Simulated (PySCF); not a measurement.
**Computed properties of CH4ClFOSi, SMILES [SiH](F)(OC)Cl**

Si(H)(F)(Cl)(OMe) (CH4ClFOSi), SMILES O(C)[SiH](Cl)F. The structure is a stationary point at B3LYP-D3(BJ)/def2-SVP. The values are those of a single conformer. All values are computed for the isolated molecule unless a solvent is named; none is compared with measurement here.

**Structure.** All 21 harmonic modes at B3LYP-D3(BJ)/def2-SVP (PySCF) are real, so it is a minimum. With heavy atoms numbered as in [SiH:1]([F:2])([Cl:3])[O:4][CH3:5], the shortest bond between them is O4–C5 at 1.416 Å and the longest Si1–Cl3 at 2.046 Å.

**Vibrations.** The strongest infrared lines (harmonic, unscaled, degenerate partners summed) lie at 1151 cm⁻¹ (242 km/mol, O 38 %, C 30 %, H 29 %), 851 cm⁻¹ (231 km/mol, H 61 %, Si 24 %, F 10 %), 936 cm⁻¹ (217 km/mol, Si 45 %, F 32 %, H 18 %). The softest mode is at 38 cm⁻¹ and the zero-point energy is 35.2 kcal/mol.

**Electronic structure.** CAM-B3LYP/def2-TZVP (PySCF) places the frontier levels at -10.45 and 1.64 eV, a gap of 12.09 eV, and gives a dipole moment of 2.35 D and a mean polarisability of 49.6 bohr³. PBE/def2-TZVP (PySCF) at the same geometry gives -7.37 and -0.20 eV, so its gap is 4.92 eV narrower. An orbital gap is neither the optical nor the fundamental gap.

**Excitations.** TDDFT-B3LYP/def2-SVPD (PySCF) has S1 at 7.80 eV (159 nm, f = 0.012, weak); the most intense of the 10 singlets computed lies at 8.33 eV (f = 0.08). T1 (TDA) is at 7.64 eV. TDDFT-PBE/def2-SVPD (PySCF) puts S1 at 7.01 eV. No vertical singlet excitation falls in the visible range (under 3.1 eV).

**NMR.** GIAO shifts at KT2/pcSseg-1 (PySCF) (non-relativistic, atoms alike by connectivity averaged): ¹³C at 56.3 ppm against TMS; ¹H from 4.2 to 5.6 ppm against TMS; ²⁹Si at -23.3 ppm against TMS; ¹⁹F at -156.8 ppm against CFCl3. Without spin–orbit terms, shifts of atoms bonded to Cl or Br come out too high.
